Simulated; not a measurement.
Correlation energies from several functionals, in hartree. Species: Cs4+ [Kr] 4d10 5s2 5p3; Og [Rn] 5f14 6d10 7s2 7p6; K4+ [Ne] 3s2 3p3. All-electron calculation, non-relativistic Kohn-Sham, PBE, spin-polarised, spherical densities, point nucleus. Program: a radial shooting solver on a logarithmic mesh with Libxc functionals. Every spin shell is full or empty, so the densities are truly spherical. Functionals are evaluated on that one density, not self-consistently.

| functional | Cs4+ | Og | K4+ |
|---|---|---|---|
| PW92 | -5.0575 | -12.886 | -1.2617 |
| VWN5 | -5.0799 | -12.934 | -1.2682 |
| PZ | -5.0545 | -12.908 | -1.2547 |
| Wigner | -2.6850 | -6.4050 | -0.71596 |
| Chachiyo | -4.9929 | -12.761 | -1.2371 |
| PBE | -2.8091 | -7.8584 | -0.57326 |
| PBEsol | -3.1782 | -8.7232 | -0.67496 |
| LYP | -2.6444 | -6.5808 | -0.63292 |
| P86 | -3.1892 | -8.7845 | -0.65935 |
| PW91 | -3.0426 | -8.3903 | -0.63821 |
| AM05 | -4.7222 | -12.236 | -1.1451 |
| TPSS | -2.8096 | -7.8527 | -0.57968 |
| r2SCAN | -2.8241 | -7.9113 | -0.57998 |
| B95 | -3.4713 | -9.8547 | -0.69787 |
| Tao-Mo | -2.7182 | -7.7220 | -0.52768 |

Time and hardware: 3 timed runs behind this took 0.19 to 0.54 s of wall time each, on one thread (processor not recorded).
